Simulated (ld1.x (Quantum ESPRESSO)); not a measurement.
Values are calculated unless marked as measured or tabulated.
## Pseudopotentials across the periodic table

Generated with ld1.x 7.5 (TM, RRKJ, ultrasoft, PAW), atompaw 4.2 or ONCVPSP 4.0.1. The cutoff is in Ry: for ld1.x and atompaw files where the sum of valence levels is converged to 10 mRy in a Bessel basis, for ONCV files where the hardest occupied wave has 1 mHa per electron of residual kinetic energy. The error is the largest all-electron minus pseudo excitation energy over each file’s own four to seven test configurations (ionisations up to +4, promotions, holes and added fractions of an electron), all of which were solved. The labels leave out finer settings (local radius, basis sizes, second energies), which also bear on the numbers. Spin-polarised tests are not counted. The rows are a selection from randomly drawn settings: files with unsolved tests, undetermined cutoffs or missed reference levels are left out.

A true bound ghost makes a file unfit for plane-wave use even where its test errors are small: the radial tests pick states by their node count and pass the ghost by.

```csv
element,potential,cutoff (Ry),largest error (meV),bound ghosts
Zr,"RRKJ, PBE, scalar-relativistic, rc 1.85/2.20/2.90 (spd), local p, core correction yes, reference 4s2 4p6 4d2 5s0 5p0",30,+827,none
Tc,"TM, PBE, fully relativistic, rc 2.75/3.40/1.90 (spd), local s, core correction yes, reference 4d5.5 5s1.5 5p0",45,-1375,none
Sb,"TM, PBE, scalar-relativistic, rc 2.05/1.75/1.05 (spd), local s, core correction no, reference 4d10 5s2 5p3",110,-328,none
W,"PAW, PBE, scalar-relativistic, rc 2.80/3.25/2.30/1.20 (spdf), local smoothed, core correction yes, reference 4f14 5d4 6s2 6p0",140,-1556,none
Pt,"PAW, PW91, scalar-relativistic, rc 1.55/1.50/2.10 (spd), local smoothed, core correction yes, reference 5s2 5p6 5d9 6s0.5 6p0",40,-32,d
Ra,"TM, LDA (PZ), scalar-relativistic, rc 3.80/3.15/3.15/3.30 (spdf), local s, core correction yes, reference 6p6 6d0 7s1.75 7p0",8,-386,none
```

Problem. Fill in the row for Tl: TM, PBE, scalar-relativistic, rc 1.75/2.05/1.30 (spd), local s, core correction no, reference 5d10 6s1 6p0.

Solution. cutoff 80 Ry, largest error -99 meV, bound ghosts: none.

Time and hardware: 7 timed runs behind this needed 1.6 to 11 s of wall time each (median 2.9 s), on one thread (processor not recorded).
